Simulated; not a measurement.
```yaml
crystal:
  periodic: [false, false, false]
  atoms:
    - {symbol: Al, position_ang: [1.021567, -1.440340, -0.369533]}
    - {symbol: Al, position_ang: [0.365969, 1.115981, -1.144595]}
    - {symbol: Ga, position_ang: [-2.779122, -0.591127, -0.288586]}
    - {symbol: Ga, position_ang: [1.850826, 1.432706, 1.221127]}
    - {symbol: As, position_ang: [-0.958442, -2.395338, 0.407438]}
    - {symbol: As, position_ang: [-1.518484, 1.810277, 0.019088]}
    - {symbol: As, position_ang: [2.530091, 0.136319, -1.333586]}
    - {symbol: As, position_ang: [-0.512395, -0.068478, 1.488648]}
basis:
  gaussian: {orbitals: def2-TZVP}
total_charge: 1
magnetization: {spin_polarized: true, initial_magnetization: 1}
hamiltonian: {xc: pbe0, dispersion: d4}
scf: {omitted_lower_state_checks: [starts]}
output: {orbitals: {seedname: orbitals}}
```

```sh
$ dft run in.yaml --threads 4 --pin off --events-out ev --progress --plain --max-ram 6963MiB
```

Question: Does this run fit into the memory that it is given?

Answer: No. It has 362 basis functions, and the program plans for 8 GiB where 7 GiB are given.

Cost: the PBE0-D4/def2-TZVP single point behind this (8 atoms in its input) lasted 8.5 s of wall time on 4 threads of Intel Xeon at 2.5 GHz. The host was shared with other jobs. The program was a development build.
